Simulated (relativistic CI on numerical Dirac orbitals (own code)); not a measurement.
# What each ingredient does to the levels of Fr¹⁶⁺

Base calculation: Dirac-Coulomb-Breit CI, orbitals from a KLI potential per configuration, model QED (radiative potential, 1s self-energy scaled to tabulated hydrogen-like ionisation energies), unscaled Slater integrals.

Configurations in the expansion (outside the closed core [Kr] 4d10): 4f14 5s2 5p6 5d3, 4f14 5s2 5p6 5d2 5f, 4f14 5s2 5p5 5d4, 4f14 5s2 5p6 5d2 6s, 4f14 5s2 5p6 5d2 5g, 4f14 5s2 5p6 5d2 6p, 4f14 5s 5p6 5d4, 4f14 5s2 5p5 5d3 5f, 4f14 5s2 5p6 5d 5f 6s, 4f14 5s2 5p6 5d 6s 6p, 4f14 5s2 5p6 5d2 6d, 4f14 5s2 5p5 5d3 5g, 4f14 5s 5p6 5d3 5f, 4f14 5s2 5p5 5d3 6s, 4f14 5s2 5p6 5d2 7s, 4f14 5s2 5p6 5d2 6f, 4f14 5s2 5p6 5d2 7p, 4f14 5s2 5p6 5d 5f 5g, 4f14 5s2 5p6 5d 5g 6p, 4f14 5s2 5p6 5d2 7d, 4f13 5s2 5p6 5d4, 4f14 5s2 5p6 5d2 8s, 4f14 5s2 5p6 5d2 8p, 4f14 5s2 5p6 5d 5f2, 4f14 5s2 5p6 5f3, 4f14 5s2 5p6 5f2 6s, 4f14 5s2 5p6 5f2 5g, 4f14 5s2 5p6 5f2 6p, 4f14 5s2 5p6 5d 6s2, 4f14 5s2 5p6 5f 6s2, 4f14 5s2 5p6 5g 6s2, 4f14 5s2 5p6 6s2 6p, 4f14 5s2 5p6 5d 5f 6p, 4f14 5s2 5p6 5f 6s 6p, 4f14 5s2 5p6 5f 5g 6p, 4f14 5s2 5p6 5f 6p2, 4f14 5s2 5p6 5d 5g2, 4f14 5s2 5p6 5f 5g2, 4f14 5s2 5p6 5g2 6s, 4f14 5s2 5p6 5g3, 4f14 5s2 5p6 5g2 6p, 4f14 5s2 5p6 5d 6p2, 4f14 5s2 5p6 6s 6p2, 4f14 5s2 5p6 5g 6p2, 4f14 5s2 5p6 6p3, 4f14 5p6 5d5, 4f14 5p5 5d6, 4f14 5s2 5p6 5d 5g 6s, 4f14 5s2 5p6 5f 5g 6s, 4f14 5s2 5p6 5g 6s 6p, 4f14 5s 5p6 5d2 6s2, 4f14 5s 5p6 5d 5f 6s2, 4f14 5s 5p6 5d 5g 6s2, 4f14 5s 5p6 5d 6s2 6p. Double excitations out of closed p, d and f shells are left out; levels of such configurations are missing from the list, as are those of other unlisted configurations, and high levels can miss mixing partners. These lack a partner that the ground configuration has and come out too high: 4f14 5s2 5p5 5d3 5f, 4f14 5s2 5p6 5d2 6d, 4f14 5s2 5p5 5d3 5g, 4f14 5s 5p6 5d3 5f, 4f14 5s2 5p5 5d3 6s.

The lowest level and the first level of each name with at least 55 % of one term (blank where a level has no safe partner in the second run):

| Level | Base (cm⁻¹) | Shift (cm⁻¹) |
| --- | --- | --- |
| 4f14 5s2 5p6 5d3 4F_3/2 | 0 | 0 |
| 4f14 5s2 5p6 5d3 4F_5/2 | 38968 | +947 |
| 4f14 5s2 5p6 5d3 4P_1/2 | 57761 | +940 |
| 4f14 5s2 5p6 5d3 4P_5/2 | 86697 | +1231 |
| 4f14 5s2 5p6 5d3 2P_1/2 | 112295 | +1925 |
| 4f14 5s2 5p6 5d3 2H_11/2 | 115858 | +2088 |
| 4f14 5s2 5p6 5d3 2D_5/2 | 118460 | +1774 |
| 4f14 5s2 5p6 5d3 2F_7/2 | 130334 | +1987 |
| 4f14 5s2 5p6 5d2 6s 4F_3/2 | 671778 | +172 |
| 4f14 5s2 5p6 5d2 6s 4P_1/2 | 706038 | +219 |
| 4f14 5s2 5p6 5d2 6s 4F_7/2 | 721533 | +1201 |
| 4f14 5s2 5p6 5d2 6s 4P_3/2 | 738708 | +1129 |
| 4f14 5s2 5p6 5d2 6s 2G_7/2 | 748043 | +1309 |
| 4f14 5s2 5p6 5d2 6s 2P_1/2 | 750889 | +1167 |

At this charge energies of transitions that change n are usually good to better than 1 %, and those within a shell (Δn = 0) to a few per cent. Terms inside the open d or f shell come out 10 to 20 % too wide with unscaled integrals.

(1) One thing was changed in a second run, which moved the levels as shown. Which?
A. Breit term removed
B. configuration mixing switched off
C. QED terms removed

## Answers

(1) A. Breit term removed. The Breit term mainly narrows fine-structure intervals, so removing it widens them.

LS names give the leading component of a level, which can be under half, so a name can repeat, a term be missing and a line seem to break the LS rules.

Of two timed runs behind this, the shorter needed 12 s of wall time and the longer 14 s, on one thread of Intel Xeon Platinum 8259CL (Skylake/Cascade Lake). The hosts were shared with other jobs, which can slow a run.
